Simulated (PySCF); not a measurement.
Level of theory: PBE-D3(BJ)/def2-TZVP // TPSS-D3(BJ)/def2-SVP (PySCF). Gas-phase values, no solvent. One relaxed conformer stands for a flexible species; it need not be the lowest. 

Reference species: [Zn(N(CH3)2)2] (neutral, multiplicity 1).

```yaml
LUMO: -1.10 eV
coordination_number: 2
```

Changed species: [Zn(Br)2] (2 of 2 N(CH3)2 replaced by Br; the reference has 0 of 2 N(CH3)2 replaced by Br).

Problem. What does the change do to the LUMO and coordination number?

Solution. the LUMO falls by 1.64 eV, to -2.74 eV; the coordination number is nearly the same.
